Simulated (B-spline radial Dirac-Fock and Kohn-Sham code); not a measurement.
Np⁴²⁺: scattering cross sections and density moments

System: Np⁴²⁺, [Kr] 4d10 4f5.

These are calculated numbers from a radial B-spline solver; the model is Dirac-Fock orbitals of the configuration average with a finite nucleus.

| Quantity | Value |
| --- | --- |
| Sum of ⟨r⟩ | 10.25 bohr |
| Sum of ⟨r²⟩ | 3.063 bohr² |
| Sum of ⟨1/r⟩ | 737.74 per bohr |
| Langevin diamagnetic susceptibility | -2.43 × 10⁻⁶ cm³/mol |
| Lamb shielding (α²/3)Σ⟨1/r⟩ | 13100 ppm |

Coherent scattering is the Thomson cross section weighted by f₀², without anomalous dispersion; incoherent scattering is Klein-Nishina weighted by S. The Lamb formula is the non-relativistic shielding expression. Electron correlation is left out. A dash stands where the photon energy is too low for the approximation behind that column; near and below the binding energies the other columns are rough too.

```
hν (keV)  coherent (b)  incoherent (b)  incoherent per electron (b)
       1          1725               –                            –
  8.0478          1454               –                            –
      10          1335               –                            –
      20         792.4           7.302                        0.143
      50         258.8           14.90                        0.292
     100         88.86           18.11                        0.355
     200         27.32           17.80                        0.349
    1000         1.377           10.54                        0.207
```

Incoherent scattering overtakes coherent scattering between 200 and 1000 keV.
